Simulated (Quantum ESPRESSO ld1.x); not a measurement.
Species: U III. Configuration: [Rn] 5f4 (the NIST ground configuration). Method: Dirac Kohn-Sham, revPBE, spin-unpolarised, spherical densities, point nucleus; open shells are shared between the two j in proportion to 2j + 1; computed with ld1.x of Quantum ESPRESSO 7.5.

Spin-orbit splittings of the eigenvalues, e(l+1/2) - e(l-1/2), with zeta = 2 splitting/(2l+1) and mean radii in bohr:

shell  occ.  splitting (eV)  zeta (eV)  <r> j=l-1/2  <r> j=l+1/2
2p        6            3830       2553      0.04576      0.05599
3p        6           882.5      588.3       0.1382       0.1566
3d       10               ?          ?       0.1351       0.1405
4p        6           230.0      153.3       0.3183       0.3548
4d       10           42.28      16.91       0.3516       0.3626
4f       14           11.01      3.146       0.3521       0.3575
5p        6           54.23      36.15       0.6954       0.7749
5d       10           8.002      3.201       0.8706       0.8992
5f        4          0.7723     0.2206        1.521        1.574
6p        6           8.533      5.689        1.669        1.906

Estimate the 3d splitting.

Answer. 178.9 eV (zeta = 71.57 eV).

The run behind this needed 1.9 s of wall time on one thread (processor not recorded).
